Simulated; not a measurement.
The numbers below are computed, except where a source is named.
Ac4+, 85 electrons, occupied as [Hg] 6p5 (the NIST ground configuration).

Level of theory: Dirac Kohn-Sham, PBE, spin-unpolarised, spherical densities, point nucleus; open shells fill j = l - 1/2 first (a radial shooting solver on a logarithmic mesh with Libxc functionals).

Energy parts (hartree):
total: -25783.1685
kinetic: 31100.6147
electron-nucleus: -66010.9701
Hartree: 9576.7006
exchange-correlation: -449.5138

Orbitals (lengths in bohr, moments of r in powers of bohr; <r^-3> diverges for s and p1/2; r(max) is where P^2 peaks):
| orbital | occ. | eigenvalue (hartree) | r(max) | <r^-3> | <1/r> | <r^2> | small-component weight |
|---|---|---|---|---|---|---|---|
| 1s1/2 | 2 | -3929.473 | 0.008600 | - | 116.1 | 0.0002867 | 1.18e-01 |
| 2s1/2 | 2 | -725.6574 | 0.05100 | - | 29.12 | 0.004250 | 2.77e-02 |
| 2p1/2 | 2 | -698.8460 | 0.03671 | - | 29.01 | 0.002950 | 2.78e-02 |
| 2p3/2 | 4 | -579.3575 | 0.04527 | 31330 | 21.93 | 0.004120 | 2.38e-02 |
| 3s1/2 | 2 | -181.8767 | 0.1438 | - | 10.62 | 0.02749 | 9.44e-03 |
| 3p1/2 | 2 | -169.7419 | 0.1334 | - | 10.52 | 0.02479 | 9.39e-03 |
| 3p3/2 | 4 | -142.4560 | 0.1504 | 7660 | 8.649 | 0.03097 | 8.21e-03 |
| 3d3/2 | 4 | -123.0774 | 0.1160 | 1358 | 8.552 | 0.02335 | 8.11e-03 |
| 3d5/2 | 6 | -117.4516 | 0.1206 | 1065 | 8.163 | 0.02500 | 7.81e-03 |
| 4s1/2 | 2 | -46.14810 | 0.3208 | - | 4.541 | 0.1287 | 3.37e-03 |
| 4p1/2 | 2 | -40.74541 | 0.3172 | - | 4.427 | 0.1290 | 3.27e-03 |
| 4p3/2 | 4 | -33.75560 | 0.3507 | 1980 | 3.785 | 0.1575 | 2.82e-03 |
| 4d3/2 | 4 | -25.10275 | 0.3393 | 326.3 | 3.600 | 0.1587 | 2.61e-03 |
| 4d5/2 | 6 | -23.80765 | 0.3491 | 249.2 | 3.464 | 0.1680 | 2.50e-03 |
| 4f5/2 | 6 | -12.47009 | 0.3000 | 59.83 | 3.180 | 0.1665 | 2.16e-03 |
| 4f7/2 | 8 | -12.14387 | 0.3043 | 56.22 | 3.129 | 0.1713 | 2.11e-03 |
| 5s1/2 | 2 | -10.89213 | 0.6749 | - | 1.983 | 0.5708 | 1.04e-03 |
| 5p1/2 | 2 | -8.86104 | 0.6977 | - | 1.869 | 0.6277 | 9.46e-04 |
| 5p3/2 | 4 | -7.29164 | 0.7697 | 442.5 | 1.634 | 0.7684 | 7.97e-04 |
| 5d3/2 | 4 | -4.33559 | 0.8433 | 58.45 | 1.406 | 1.009 | 6.13e-04 |
| 5d5/2 | 6 | -4.10762 | 0.8677 | 44.07 | 1.356 | 1.072 | 5.81e-04 |
| 6s1/2 | 2 | -2.70932 | 1.454 | - | 0.8424 | 2.746 | 2.54e-04 |
| 6p1/2 | 2 | -2.12423 | 1.590 | - | 0.7522 | 3.380 | 2.07e-04 |
| 6p3/2 | 3 | -1.84789 | 1.765 | 77.46 | 0.6673 | 4.144 | 1.71e-04 |

The highest occupied level is 6p3/2 at -50.284 eV. Summed over all electrons, <r^2> = 46.29 bohr^2, which gives a Langevin (diamagnetic) susceptibility term of -36.7 x 10^-6 cm^3/mol.

The run behind this took 0.18 s (wall time) on one thread (processor not recorded).
